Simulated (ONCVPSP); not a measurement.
Hardness and transferability of assorted potentials

Generated with ld1.x 7.5 (TM, RRKJ, ultrasoft, PAW), atompaw 4.2 or ONCVPSP 4.0.1. The cutoff is in Ry: for ld1.x and atompaw files where the sum of valence levels is converged to 10 mRy in a Bessel basis, for ONCV files where the hardest occupied wave has 1 mHa per electron of residual kinetic energy. The error is the largest all-electron minus pseudo excitation energy over each file’s own test configurations (ionisations up to +4, promotions, holes and added fractions of an electron), all of which were solved. The labels leave out finer settings (local radius, basis sizes, second energies), which also bear on the numbers. Spin-polarised tests are not counted. The rows are a selection from randomly drawn settings: files with unsolved tests, undetermined cutoffs or missed reference levels are left out.

A true bound ghost makes a file unfit for plane-wave use even where its test errors are small: the radial tests pick states by their node count and pass the ghost by.

```csv
element,potential,cutoff (Ry),largest error (meV),bound ghosts
P,"ONCV, LDA (Perdew-Wang 92), scalar-relativistic, rc 0.85/0.80/0.75 (spd), local smoothed, core correction yes, reference 2s2 2p6 3s2 3p2.75, qcut 16.2/15.9/13.9, projectors 3/2/2",221,+2.4,none
Fe,"ONCV, Wu-Cohen, scalar-relativistic, rc 1.50/0.90/1.00 (spd), local smoothed, core correction yes, reference 3s2 3p6 3d6 4s2, qcut 7.4/7.8/14.6, projectors 3/2/2",169,+8.9,none
Lu,"ONCV, PBE, scalar-relativistic, rc 2.25/1.95/0.85/0.75 (spdf), local smoothed, core correction yes, reference 4d10 4f13.5 5s2 5p6 5d1.5 6s2, qcut 6.5/8.7/14.9/23.6, projectors 2/1/3/1",450,-15,"s, p"
U,"ONCV, PBE, scalar-relativistic, rc 2.65/2.30/4.00/1.60 (spdf), local smoothed, core correction yes, reference 5f2.5 6s2 6p6 6d1.5 7s2, qcut 3.7/6.8/4.6/10.4, projectors 3/2/2/2",87,-30,none
```

(1) Fill in the row for Ba: ONCV, PBE, scalar-relativistic, rc 3.15/2.45/2.55 (spd), local smoothed, core correction no, reference 5s2 5p6 6s2, qcut 4.6/6.2/4, projectors 2/2/2.

(2) Fill in the row for Sr: ONCV, PBE, fully relativistic, rc 2.65/2.15/2.45 (spd), local smoothed, core correction yes, reference 4s2 4p6 5s1 5p1, qcut 5.8/6.9/3.5, projectors 2/2/2.

(3) Fill in the row for Pb: ONCV, PBEsol, scalar-relativistic, rc 1.55/1.90/1.70 (spd), local smoothed, core correction yes, reference 5s2 5p6 5d10 6s2 6p1.5, qcut 8.8/9/9.2, projectors 2/3/2.

## Answers

(1) cutoff 21 Ry, largest error -2.7 meV, bound ghosts: none.

(2) cutoff 26 Ry, largest error -2.3 meV, bound ghosts: s.

(3) cutoff 52 Ry, largest error -8.9 meV, bound ghosts: none.

Time and hardware: 7 timed runs behind this needed 4 to 7.9 s of wall time each (median 5.4 s), on one thread (processor not recorded).
